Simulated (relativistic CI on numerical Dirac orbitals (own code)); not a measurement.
# Electric-dipole transitions in Es XLV

Method of calculation: Dirac-Coulomb-Breit CI, separate exchange-only KLI orbitals for each configuration, QED by a radiative potential, unscaled Slater integrals (own radial code, finite nucleus).

Configuration list (outside the closed core [Ar] 3d10): 4s2 4p6 4d10 4f9, 4s2 4p6 4d9 4f10, 4s2 4p6 4d10 4f8 5s, 4s2 4p6 4d8 4f11, 4s2 4p5 4d10 4f10, 4s2 4p6 4d10 4f7 5s2, 4s2 4p6 4d10 4f8 5p, 4s2 4p6 4d10 4f8 5d, 4s 4p6 4d10 4f10, 4p6 4d10 4f11, 4s 4p5 4d10 4f11, 4p6 4d10 4f9 5s2. Levels of other configurations are missing.

| λ vac (Å) | Lower | Upper | A (s⁻¹) | E lower (eV) | E upper (eV) |
| --- | --- | --- | --- | --- | --- |
| 30.456 | 4s2 4p6 4d10 4f9 4I°_15/2 [1] | 4s2 4p6 4d9 4f10 6I_15/2 [381] | 8.10e+10 | 0.000 | 407.096 |
| 30.735 | 4s2 4p6 4d10 4f9 4G°_11/2 [3] | 4s2 4p6 4d9 4f10 4H_13/2 [396] | 4.40e+11 | 5.634 | 409.030 |
| 30.860 | 4s2 4p6 4d10 4f9 4F°_9/2 [2] | 4s2 4p6 4d9 4f10 4H_11/2 [366] | 2.55e+11 | 4.086 | 405.845 |
| 30.949 | 4s2 4p6 4d10 4f9 4F°_9/2 [2] | 4s2 4p6 4d9 4f10 2G_9/2 [353] | 2.55e+11 | 4.086 | 404.696 |
| 30.951 | 4s2 4p6 4d10 4f9 4F°_9/2 [2] | 4s2 4p6 4d9 4f10 4G_11/2 [352] | 8.81e+11 | 4.086 | 404.662 |
| 30.980 | 4s2 4p6 4d10 4f9 4G°_11/2 [3] | 4s2 4p6 4d9 4f10 4H_11/2 [366] | 1.10e+11 | 5.634 | 405.845 |
| 31.072 | 4s2 4p6 4d10 4f9 4G°_11/2 [3] | 4s2 4p6 4d9 4f10 4G_11/2 [352] | 4.55e+11 | 5.634 | 404.662 |
| 31.224 | 4s2 4p6 4d10 4f9 4F°_9/2 [2] | 4s2 4p6 4d9 4f10 4G_11/2 [321] | 3.19e+11 | 4.086 | 401.171 |
| 31.601 | 4s2 4p6 4d10 4f9 4I°_15/2 [1] | 4s2 4p6 4d9 4f10 4K_17/2 [264] | 8.80e+10 | 0.000 | 392.346 |
| 31.624 | 4s2 4p6 4d10 4f9 4G°_11/2 [3] | 4s2 4p6 4d9 4f10 4H_13/2 [293] | 2.86e+11 | 5.634 | 397.691 |
| 31.759 | 4s2 4p6 4d10 4f9 6H°_13/2 [7] | 4s2 4p6 4d9 4f10 6I_15/2 [381] | 1.54e+11 | 16.701 | 407.096 |
| 31.774 | 4s2 4p6 4d10 4f9 2F°_7/2 [6] | 4s2 4p6 4d9 4f10 2G_9/2 [353] | 2.17e+11 | 14.485 | 404.696 |
| 31.795 | 4s2 4p6 4d10 4f9 4G°_11/2 [3] | 4s2 4p6 4d9 4f10 4H_13/2 [279] | 1.16e+11 | 5.634 | 395.581 |
| 31.823 | 4s2 4p6 4d10 4f9 4I°_15/2 [1] | 4s2 4p6 4d9 4f10 4K_17/2 [254] | 8.60e+11 | 0.000 | 389.609 |
| 31.842 | 4s2 4p6 4d10 4f9 2D°_5/2 [5] | 4s2 4p6 4d9 4f10 2F_7/2 [330] | 3.15e+11 | 12.762 | 402.133 |
| 31.854 | 4s2 4p6 4d10 4f9 6H°_13/2 [7] | 4s2 4p6 4d9 4f10 6H_15/2 [369] | 1.67e+11 | 16.701 | 405.926 |
| 31.857 | 4s2 4p6 4d10 4f9 6H°_13/2 [7] | 4s2 4p6 4d10 4f8 5s 2K_15/2 [367] | 1.03e+11 | 16.701 | 405.895 |
| 32.037 | 4s2 4p6 4d10 4f9 6H°_15/2 [8] | 4s2 4p6 4d9 4f10 6I_17/2 [361] | 1.82e+11 | 18.493 | 405.491 |
| 32.308 | 4s2 4p6 4d10 4f9 4K°_17/2 [12] | 4s2 4p6 4d9 4f10 4L_19/2 [371] | 2.72e+11 | 22.353 | 406.115 |
| 32.543 | 4s2 4p6 4d10 4f9 4G°_11/2 [3] | 4s2 4p6 4d9 4f10 4H_13/2 [239] | 1.05e+11 | 5.634 | 386.615 |

Terms are leading LS components. Brackets give the number of a level in order of energy, since labels repeat. The list gives strong lines, with weight on those to low levels, without lines whose two gauges differ by over a factor of 2.5, among the lowest 400 of 9660 levels, so that lines to higher ones, which can be the strongest, are missing. Levels whose partners in the same complex of configurations lie outside the list can be far off, and so can their lines. Rates are taken at the computed energies, electric ones in the length gauge.

At this charge energies of transitions that change n are usually good to better than 1 %, and those within a shell (Δn = 0) to a few per cent.

LS names give the leading component of a level, which can be under half, so a name can repeat, a term be missing and a line seem to break the LS rules.

Run time: the calculation behind this took 15 s of wall time on one thread (processor not recorded).
